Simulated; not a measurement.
Input (CCSD(T)/aug-cc-pV(D+d)Z):
A basis named .json is the Basis Set Exchange file of that set.

Input:
```yaml
crystal:
  periodic: [false, false, false]
  atoms:
    - {symbol: S, position_ang: [-0.09782461, -0.09810101, 0.09697156]}
    - {symbol: O, position_ang: [0.68360418, 0.67265921, 1.06164456]}
    - {symbol: O, position_ang: [0.67909813, -1.05375380, -0.68942216]}
    - {symbol: O, position_ang: [-1.05572735, 0.68893691, -0.67652048]}
    - {symbol: H, position_ang: [-0.89060598, -0.89312236, 0.88283969]}
basis:
  gaussian:
    orbitals: aug-cc-pV_D+d_Z.json
total_charge: -1
magnetization: {spin_polarized: false}
correlation: {method: ccsd_t, electrons: outside_noble_gas}
output: {forces: true}
```

End of the output:

```
cycle   6  -20.92977881 eV  change   -1.5e-3 eV  update   8.3e-4
cycle   7  -20.92989748 eV  change   -1.2e-4 eV  update   2.9e-4
cycle   8  -20.92972522 eV  change    1.7e-4 eV  update   9.8e-5
cycle   9  -20.92971014 eV  change    1.5e-5 eV  update   3.2e-5
cycle  10  -20.92974792 eV  change   -3.8e-5 eV  update   1.3e-5
cycle  11  -20.92972285 eV  change    2.5e-5 eV  update   5.6e-6
perturbative correction -0.79244131 eV, -0.0291216809 hartree
the calculation of the forces begins
Total energy: -16967.55559801 eV, -623.5461672047 hartree
Atom 0 at    -0.097825    -0.098101     0.096972 Å, force    -0.563039    -0.564630     0.558129 eV/Å
Atom 1 at     0.683604     0.672659     1.061645 Å, force     0.817923     0.806609     1.029665 eV/Å
Atom 2 at     0.679098    -1.053754    -0.689422 Å, force     0.813155    -1.020224    -0.823255 eV/Å
Atom 3 at    -1.055727     0.688937    -0.676520 Å, force    -1.022579     0.823833    -0.809603 eV/Å
Atom 4 at    -0.890606    -0.893122     0.882840 Å, force    -0.045460    -0.045588     0.045063 eV/Å
Dipole moment:    -0.221785    -0.222411     0.219851 e Å
```
